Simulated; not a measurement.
F6In2, singlet, at a GFN2-xTB geometry (such geometries of metal compounds can be far from the true shape) (core potentials on In); HF/def2-SV(P) run with an electronic-structure code.

Here is a job for the program.
Input:
```yaml
crystal:
  periodic: [false, false, false]
  atoms:
    - {symbol: In, position_ang: [1.74099169, -0.01457952, -0.01075357]}
    - {symbol: In, position_ang: [-1.74099169, 0.01457952, 0.01075357]}
    - {symbol: F, position_ang: [0.01100929, 1.31810804, -0.00467725]}
    - {symbol: F, position_ang: [2.57153792, 0.70450355, 1.59715992]}
    - {symbol: F, position_ang: [2.53945477, -0.74730434, -1.62872896]}
    - {symbol: F, position_ang: [-0.01100929, -1.31810804, 0.00467725]}
    - {symbol: F, position_ang: [-2.55148641, -0.69320596, 1.63384055]}
    - {symbol: F, position_ang: [-2.55950628, 0.73600675, -1.60227151]}
basis:
  gaussian:
    orbitals: def2-SV_P_.json
hamiltonian:
  xc: hf
magnetization: {spin_polarized: true}
```
The basis file holds def2-SV(P) in the JSON format of the Basis Set Exchange.

**Question.** Write the output that the program gives for this input, abridged.

**Answer.** 
```
Functional definition: HF
1434 factors; integrals over basis functions are off by at most 4.0e-4 eV
mean field evaluation 1: about -26516.8611 eV, gradient 4.6e1 eV
mean field evaluation 2: about -26517.0473 eV, gradient 4.6e1 eV
mean field evaluation 4: about -26524.3825 eV, gradient 1.6e0 eV
mean field evaluation 8: about -26524.4391 eV, gradient 2.4e-1 eV
mean field evaluation 16: about -26524.4394 eV, gradient 2.6e-5 eV
mean field -26524.43935464 eV, -974.7551673722 hartree, gradient 2.6e-5 eV, S^2 0.000000; 0 other end points of the search recorded, 0 dependent functions left out
reference -26524.43935464 eV, -974.7551673722 hartree; 48, 48 occupied and 88, 88 virtual orbitals, 1434 factors
Total energy: -26524.43935464 eV, -974.7551673722 hartree
```
